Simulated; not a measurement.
One change: `C[S][Sn][Cl]` becomes `C[S][Sn][NH2]`.

PBE0-D4/def2-TZVP geometries, multiplicity 1. Each molecule was computed in one conformer, which needn't be the lowest.

Elements past krypton have def2 core potentials.

```csv
property,`C[S][Sn][Cl]`
HOMO energy (PBE/def2-TZVPP) / eV,-6.15
HOMO–LUMO gap (PBE/def2-TZVPP) / eV,2.95
HOMO–LUMO gap (ωB97M-V/def2-TZVPP) / eV,8.35
LUMO energy (PBE/def2-TZVPP) / eV,-3.20
size of the dipole moment (PBE/def2-TZVPP) / D,1.04
HOMO energy (ωB97M-V/def2-TZVPP) / eV,-9.23
```

**Question.** What does the change do to each property? (An estimate is asked.)

**Answer.** The program gave:
| property | `C[S][Sn][NH2]` | shift |
| --- | --- | --- |
| HOMO energy (PBE/def2-TZVPP) / eV | -5.49 | 0.66 |
| HOMO–LUMO gap (PBE/def2-TZVPP) / eV | 3.17 | 0.22 |
| HOMO–LUMO gap (ωB97M-V/def2-TZVPP) / eV | 8.74 | 0.39 |
| LUMO energy (PBE/def2-TZVPP) / eV | -2.32 | 0.88 |
| size of the dipole moment (PBE/def2-TZVPP) / D | 2.26 | 1.22 |
| HOMO energy (ωB97M-V/def2-TZVPP) / eV | -8.75 | 0.48 |

With PBE0 the HOMO rises by 0.58 eV and the LUMO rises by 0.89 eV, so the gap widens by about 0.31 eV. PBE moves the HOMO by 0.66 eV and ωB97M-V by 0.48 eV. Dipoles are sizes alone; their direction can turn.

Wall-clock times of runs on species here (7 to 9 atoms): PBE0-D4/def2-TZVPP single point (2 runs), 2.4 to 7.5 s each on 2 to 4 threads; PBE0-D4/def2-TZVP vibrational analysis, 1.8 min on 4 threads. The processor was Arm Neoverse V2 (where recorded). Some hosts were shared, so the times are rough. The program was a development build.
